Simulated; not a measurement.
The numbers below are computed, except where a source is named.
Q: No II, configuration [Rn] 5f14 7s1. Code: a radial shooting solver on a logarithmic mesh with Libxc functionals. Model: Dirac Kohn-Sham, Slater X-alpha with alpha = 1.043, spin-unpolarised, spherical densities, point nucleus. Some entries of the table are withheld. Estimate them.

orbital,occ.,eigenvalue (eV),r(max) (bohr)
1s1/2,2,-150636.3,0.006584
2s1/2,2,-29414.68,0.04091
2p1/2,2,-28476.97,0.02817
2p3/2,4,-21909.51,0.03853
3s1/2,2,-7694.134,0.1163
3p1/2,2,-7264.577,(1)
3p3/2,4,-5705.530,(2)
3d3/2,4,-5053.725,0.09679
3d5/2,6,-4758.499,0.1020
4s1/2,2,-2090.008,0.2574
4p1/2,2,-1889.401,0.2524
4p3/2,4,-1459.801,0.2903
4d3/2,4,-1150.173,0.2763
4d5/2,6,-1074.517,0.2866
4f5/2,6,-664.9888,0.2376
4f7/2,8,-643.4903,0.2420
5s1/2,2,-493.7235,0.5200
5p1/2,2,-409.5094,(3)
5p3/2,4,-295.6428,(4)
5d3/2,4,-173.9513,(5)
5d5/2,6,-157.1459,(6)
6s1/2,2,-77.3928,1.084
6p1/2,2,-51.8017,1.168
6p3/2,4,-33.9779,1.388
5f5/2,6,-21.6628,0.7602
5f7/2,8,-19.0685,0.7764
7s1/2,1,(7),2.770

A: 
(1) 3p1/2 r(max) (bohr): 0.1068
(2) 3p3/2 r(max) (bohr): 0.1271
(3) 5p1/2 r(max) (bohr): 0.5293
(4) 5p3/2 r(max) (bohr): 0.6042
(5) 5d3/2 r(max) (bohr): 0.6351
(6) 5d5/2 r(max) (bohr): 0.6581
(7) 7s1/2 eigenvalue (eV): -11.4878

Time and hardware: the run behind this took 0.23 s (wall time) on one thread (processor not recorded).
